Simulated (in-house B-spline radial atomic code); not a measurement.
The outermost shell (largest non-relativistic mean radius) with and without relativity; Dirac values are averaged over j. Computed with a radial B-spline atomic code at the basis-set limit: non-relativistic Hartree-Fock and Dirac-Hartree-Fock, averages of the configuration (point nuclei without relativity, finite nuclei with it).

| ion | configuration | outermost shell | radius non-relativistic (bohr) | radius Dirac (bohr) | radius change (%) | level non-relativistic (eV) | level Dirac (eV) | spin-orbit splitting (eV) |
| --- | --- | --- | --- | --- | --- | --- | --- | --- |
| Np5+ | [Rn] 5f2 | 6p | 1.718 | 1.6417 | -4.4399 | -76.892 | -80.313 | 12.299 |
| Pu5+ | [Rn] 5f3 | ? | ? | ? | ? | ? | ? | ? |
| Am5+ | [Rn] 5f4 | 6p | 1.6648 | 1.5809 | -5.0444 | -79.477 | -83.799 | 14.132 |
| Cm5+ | [Rn] 5f5 | 6p | 1.6406 | 1.5531 | -5.3357 | -80.696 | -85.469 | 15.107 |
| Bk5+ | [Rn] 5f6 | ? | ? | ? | ? | ? | ? | ? |
| Cf5+ | [Rn] 5f7 | 6p | 1.596 | 1.5017 | -5.9068 | -83.010 | -88.706 | 17.186 |
| Es5+ | [Rn] 5f8 | 6p | 1.5753 | 1.4778 | -6.1894 | -84.114 | -90.287 | 18.298 |

(1) Fill in the row of Pu5+.

(2) Fill in the row of Bk5+.

(3) Which member changes most?

Results:

(1) outermost shell: 6p; radius non-relativistic (bohr): 1.6906; radius Dirac (bohr): 1.6103; radius change (%): -4.7467; level non-relativistic (eV): -78.212; level Dirac (eV): -82.084; spin-orbit splitting (eV): 13.197.

(2) outermost shell: 6p; radius non-relativistic (bohr): 1.6177; radius Dirac (bohr): 1.5267; radius change (%): -5.6226; level non-relativistic (eV): -81.872; level Dirac (eV): -87.102; spin-orbit splitting (eV): 16.124.

(3) Einsteinium (Es5+): its 6p shell contracts by 6.2 %.

Cost: 14 timed runs behind this took 0.1 to 2 s of wall time each (median 0.67 s), on one thread (processor not recorded).
